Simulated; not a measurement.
Polarisability of neutral neptunium, [Rn] 5f4 6d1 7s2, at imaginary frequency. Calculated with a radial shooting solver on a logarithmic mesh with Libxc functionals: scalar-relativistic Kohn-Sham, LDA (Slater exchange, VWN5 correlation), spin-polarised, spherical densities, finite nucleus; open shells are filled with parallel spins first (spin-orbit coupling, left out, can overturn this in heavy ions); Fermi nuclear charge, rms radius 5.7436 fm. Response by self-consistent Sternheimer equations with the Hartree and adiabatic LDA kernel, the relativistic mass of each level held fixed and spin-orbit coupling left out.

w (hartree)  alpha1(iw) (bohr^3)
0.00266                    139.6
0.0143                     137.7
0.0360                     128.9
0.0697                     109.7
0.118                      82.91
0.186                      56.36
0.280                      36.12
0.413                      22.84
0.605                      14.53
0.892                      9.172
1.35                       5.533
2.12                       3.043
3.59                       1.445
6.94                      0.5280
17.5                      0.1167

Static values: alpha1 = 139.6 bohr^3 (20.69 angstrom^3; uncoupled 276.3). Recommended static value: 151 bohr^3 (Schwerdtfeger and Nagle, 2023 table).

Run time: the run behind this took 2.7 s of wall time on one thread (processor not recorded).
